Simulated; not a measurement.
Polarisability of neutral iron, [Ar] 3d6 4s2, at imaginary frequency. Method: scalar-relativistic Kohn-Sham, LDA (Slater exchange, Perdew-Wang correlation), spin-polarised, spherical densities, finite nucleus; open shells are filled with parallel spins first; Fermi nuclear charge, rms radius 3.7377 fm; computed with a radial shooting solver on a logarithmic mesh with Libxc functionals. Response by self-consistent Sternheimer equations with the Hartree and adiabatic LDA kernel, the relativistic mass of each level held fixed and spin-orbit coupling left out.

| w (hartree) | alpha1(iw) (bohr^3) |
|---|---|
| 0.00266 | 56.12 |
| 0.0143 | 55.81 |
| 0.0360 | 54.11 |
| 0.0697 | 49.35 |
| 0.118 | 40.69 |
| 0.186 | 29.80 |
| 0.280 | 19.77 |
| 0.413 | 12.36 |
| 0.605 | 7.515 |
| 0.892 | 4.501 |
| 1.35 | 2.629 |
| 2.12 | 1.442 |
| 3.59 | 0.6861 |
| 6.94 | 0.2467 |
| 17.5 | 0.05146 |

Static values: alpha1 = 56.13 bohr^3 (8.318 angstrom^3; uncoupled 102.5). C6 = 488.9, triple-dipole C9 = 19600 atomic units. One-pole (London) frequency 4 C6 / (3 alpha1^2) = 0.207 hartree, against 0.186 for minus the highest occupied eigenvalue. Recommended static value: 62 bohr^3 (Schwerdtfeger and Nagle, 2023 table).

Run time: the calculation behind this took 0.71 s (wall time) on one thread (processor not recorded).
